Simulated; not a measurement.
Values are calculated unless marked as measured or tabulated.
Question: All-electron atom: U4+ in [Xe] 4f14 5d10 5f2 6s1 6p6 7p1 (not the ground configuration). Level of theory: Dirac Kohn-Sham, BLYP, spin-unpolarised, spherical densities, point nucleus; open shells fill j = l - 1/2 first (a radial shooting solver on a logarithmic mesh with Libxc functionals).

Spin-orbit splittings of the eigenvalues, e(l+1/2) - e(l-1/2), with zeta = 2 splitting/(2l+1) and mean radii in bohr:

| shell | occ. | splitting (eV) | zeta (eV) | <r> j=l-1/2 | <r> j=l+1/2 |
|---|---|---|---|---|---|
| 2p | 6 | 3831 | 2554 | 0.04576 | 0.05599 |
| 3p | 6 | 882.7 | 588.4 | 0.1382 | 0.1566 |
| 3d | 10 | 179.0 | 71.58 | 0.1351 | 0.1405 |
| 4p | 6 | 230.2 | 153.4 | 0.3183 | 0.3549 |
| 4d | 10 | 42.30 | 16.92 | 0.3516 | 0.3626 |
| 4f | 14 | 11.02 | 3.149 | 0.3520 | 0.3574 |
| 5p | 6 | 54.66 | 36.44 | 0.6939 | 0.7723 |
| 5d | 10 | 8.169 | 3.268 | 0.8631 | 0.8902 |
| 5f | 2 | 1.032 | 0.2949 | 1.278 | 1.301 |
| 6p | 6 | 10.43 | 6.955 | 1.567 | 1.752 |
| 7p | 1 | ? | ? | 3.326 | 3.624 |

Estimate the 7p splitting.

Answer: 2.498 eV (zeta = 1.665 eV).

Run time: the run behind this took 0.21 s on one thread (processor not recorded).
